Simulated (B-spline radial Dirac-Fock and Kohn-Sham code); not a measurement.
# What relativity does to the binding energies of Rf

System: neutral rutherfordium, [Rn] 5f14 6d2 7s2 (predicted ground configuration).

Both columns are ΔSCF binding energies of the configuration average from a B-spline atomic structure program: non-relativistic Hartree-Fock with a point nucleus, and Dirac-Fock with a finite nucleus and the Coulomb interaction alone, averaged over the two j levels with weights 2j+1.

```
shell  Hartree-Fock (eV)  Dirac-Fock (eV)  shift (eV)  shift (%)
   1s           130268.7         157948.7   +27680.04     +21.25
   2s            23313.9          31152.9    +7838.99     +33.62
   2p            22620.9          25360.7    +2739.74     +12.11
   3s             6175.2           8234.3    +2059.18     +33.35
   3p             5828.1           6627.3     +799.21     +13.71
   3d             5186.1           5156.6      -29.45      -0.57
   4s             1692.4           2283.9     +591.58     +34.96
   4p             1523.9           1747.7     +223.82     +14.69
   4d             1210.1           1199.6      -10.49      -0.87
   4f              769.7            706.8      -62.88      -8.17
   5s              394.9            553.7     +158.78     +40.20
   5p              323.0            376.5      +53.51     +16.57
   5d              194.2            186.0       -8.12      -4.18
   5f              35.58            21.11      -14.47     -40.67
   6s              58.20            86.83      +28.63     +49.19
   6p              35.29            41.06       +5.76     +16.33
   6d               7.47             4.51       -2.96     -39.61
   7s               5.05             7.01       +1.96     +38.90
```

Relativity binds 1s, 2s, 2p, 3s, 3p, 4s, 4p, 5s, 5p, 6s, 6p, 7s more strongly, among those listed most of all 6s in relative terms, and 3d, 4d, 4f, 5d, 5f, 6d more weakly, because the contracted s and p shells screen the nucleus better.

Values without a named source are computed, but for edge energies of neutral atoms, which are taken from tables.
